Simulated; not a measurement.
Values are calculated unless marked as measured or tabulated.
Tc+, configuration [Ar] 3d10 4s2 4p5.5 4d5 5s1 6s0.5 (fractional occupations, a model configuration). Level of theory: Dirac Kohn-Sham, HCTH/407, spin-unpolarised, spherical densities, point nucleus; open shells fill j = l - 1/2 first (a radial shooting solver on a logarithmic mesh with Libxc functionals).

Unscreened Slater integrals over Kohn-Sham orbitals (eV). Large and small components are both included.

\begin{tabular}{lr}
integral & value \\ \hline
F0(6s1/2,6s1/2) & 3.5177 \\
F0(6s1/2,5s1/2) & 4.4319 \\
G0(6s1/2,5s1/2) & 0.28755 \\
F0(6s1/2,4d5/2) & 4.7355 \\
G2(6s1/2,4d5/2) & 0.26751 \\
F0(6s1/2,4d3/2) & 4.7388 \\
G2(6s1/2,4d3/2) & 0.26407 \\
F0(5s1/2,5s1/2) & 8.3596 \\
F0(5s1/2,4d5/2) & 10.076 \\
G2(5s1/2,4d5/2) & 1.9289 \\
F0(5s1/2,4d3/2) & 10.093 \\
G2(5s1/2,4d3/2) & 1.8864 \\
F0(4d5/2,4d5/2) & 15.593 \\
F2(4d5/2,4d5/2) & 7.7751 \\
F4(4d5/2,4d5/2) & 5.0689 \\
F0(4d5/2,4d3/2) & 15.668 \\
F2(4d5/2,4d3/2) & 7.8129 \\
G2(4d5/2,4d3/2) & 7.8101 \\
G4(4d5/2,4d3/2) & 5.0925 \\
F0(4d3/2,4d3/2) & 15.743 \\
F2(4d3/2,4d3/2) & 7.8522 \\
\end{tabular}

The run behind this took 0.21 s of wall time on one thread of Arm Neoverse N1. The host was shared with other jobs.
